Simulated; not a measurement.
`[CH3][Zn][CH]1B[SiH2]1` → B• + 2 C• + 7 H• + Si• + Zn (atom)  (atomization)

Gas-phase electronic energies from the program, PBE0-D4/def2-TZVP geometries. CBS: MP2 limit from def2 TZ/QZ plus the TZ coupled-cluster correction, frozen cores. This one scheme is used for every species, atoms too. For atomizations the MP2-based limit and the directly extrapolated one differ by several kJ/mol either way, and by 10 to 25 for some Ge, Se and Sn compounds, so smaller differences from it don't rank the levels. Functionals use def2-TZVPP. B3LYP here is the variant with VWN-RPA as its local correlation; programs differ in this. Open shells (•) are unrestricted, without spin–orbit coupling. Spin–orbit coupling would lower the free atoms: a little for B, C, Si. Bonds to Zn are less sure, by a few kJ/mol each and by 10 to 20 or more in all where they break to atoms, as the def2 sets lack core-valence functions. Scalar relativity is left out up to krypton. Each species was taken in one conformer, which may not be the lowest.

| level | ΔE (kJ/mol) | difference from CCSD(T)/CBS |
| --- | --- | --- |
| LDA (SPW92) | 4510.5 | 555.7 |
| BLYP-D4 | 3907.5 | -47.3 |
| PBE0-D4 | 3992.5 | 37.7 |
| B3LYP-D4 | 3943.0 | -11.8 |
| r2SCAN0-D4 | 3972.3 | 17.5 |
| CAM-B3LYP-D4 | 3967.5 | 12.7 |
| BLYP | 3852.3 | -102.5 |
| HF/def2-SVP | 2990.1 | -964.7 |
| CCSD/def2-TZVPP | 3803.8 | -151.0 |
| MP2/CBS(def2) | 4015.0 | 60.2 |
| CCSD(T)/CBS | 3954.8 | 0 |

Largest T1 diagnostic among the species: 0.017.

From r2SCAN to r2SCAN0 (25 % exact exchange), in def2-TZVPP and without D4, ΔE moves by −42.8 kJ/mol: exact exchange takes away binding that semilocal exchange gives to molecules. Leaving LDA and LC-ωPBE aside and taking each functional with its dispersion term where it has one, the values, not all of them listed here, spread over 156.2 kJ/mol, from BHLYP-D4 to PBE-D4. LDA lies +509.3 kJ/mol from PBE without D4, its usual overbinding.

Wall times of runs on species here (12 atoms): BLYP-D4/def2-TZVPP single point, 2.5 s; LC-wPBE/def2-TZVPP single point, 2.9 s; BHLYP-D4/def2-TZVPP single point, 3.9 s; CAM-B3LYP-D4/def2-TZVPP single point, 4.4 s; B3LYP-D4/def2-TZVPP single point, 6 s; PBE0-D4/def2-TZVP vibrational analysis, 2.9 min. They ran on 4 threads of Intel Xeon Platinum 8488C. The hosts were shared, and the program was a development build.
